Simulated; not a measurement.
Ga(S2COMe)3 (C₆H₉GaO₃S₆). Charge 0, multiplicity 1. Geometry r2SCAN-D4/def2-SVP; atoms count from 1.

```xyz
25

Ga    0.2157    0.4269    0.4067
S     1.6446   -0.3052    2.2189
C     0.6157   -1.6673    2.2049
O     0.8740   -2.6066    3.0985
C     0.0447   -3.7696    3.1510
S    -0.6685   -1.7848    1.0870
H     0.4523   -4.3874    3.9595
H    -0.9966   -3.4854    3.3663
H     0.0833   -4.3089    2.1922
S     1.5939    2.2611   -0.3656
C     2.2151    1.0760   -1.4260
O     3.1718    1.4691   -2.2490
C     3.7489    0.5245   -3.1535
S     1.6156   -0.5216   -1.4030
H     4.5097    1.0789   -3.7149
H     4.2064   -0.3066   -2.5953
H     2.9787    0.1263   -3.8316
S    -1.3397    1.7251    1.7312
C    -2.2615    1.7032    0.2945
O    -3.4196    2.3393    0.3314
C    -4.2397    2.3692   -0.8390
S    -1.6953    0.8954   -1.0982
H    -5.1298    2.9457   -0.5619
H    -3.7035    2.8564   -1.6676
H    -4.5163    1.3462   -1.1367
```

Single mean-field runs in def2-TZVP are fitted with def2-universal-jkfit.

(1) Estimate the Mulliken populations from the PBE0/def2-TZVP orbitals of the program.

(2) And the Mayer bond orders between heavy atoms (over 0.3)?

Results:

(1) 
| atom | charge (e) |
| --- | --- |
| Ga1 | 0.43 |
| S2 | -0.18 |
| C3 | 0.22 |
| O4 | -0.16 |
| C5 | -0.23 |
| S6 | -0.25 |
| H7 | 0.15 |
| H8 | 0.15 |
| H9 | 0.15 |
| S10 | -0.18 |
| C11 | 0.22 |
| O12 | -0.16 |
| C13 | -0.23 |
| S14 | -0.25 |
| H15 | 0.15 |
| H16 | 0.15 |
| H17 | 0.15 |
| S18 | -0.18 |
| C19 | 0.22 |
| O20 | -0.16 |
| C21 | -0.23 |
| S22 | -0.25 |
| H23 | 0.15 |
| H24 | 0.15 |
| H25 | 0.15 |
Mulliken values depend strongly on the basis.

(2) Ga1–S2 0.67 (2.42 Å); Ga1–S6 0.56 (2.48 Å); Ga1–S10 0.67 (2.42 Å); Ga1–S14 0.56 (2.48 Å); Ga1–S18 0.67 (2.42 Å); Ga1–S22 0.56 (2.48 Å); S2–C3 1.40 (1.71 Å); C3–O4 1.22 (1.32 Å); C3–S6 1.43 (1.71 Å); O4–C5 0.90 (1.43 Å); S10–C11 1.39 (1.71 Å); C11–O12 1.22 (1.32 Å); C11–S14 1.43 (1.71 Å); O12–C13 0.90 (1.43 Å); S18–C19 1.39 (1.71 Å); C19–O20 1.22 (1.32 Å); C19–S22 1.43 (1.71 Å); O20–C21 0.90 (1.43 Å).
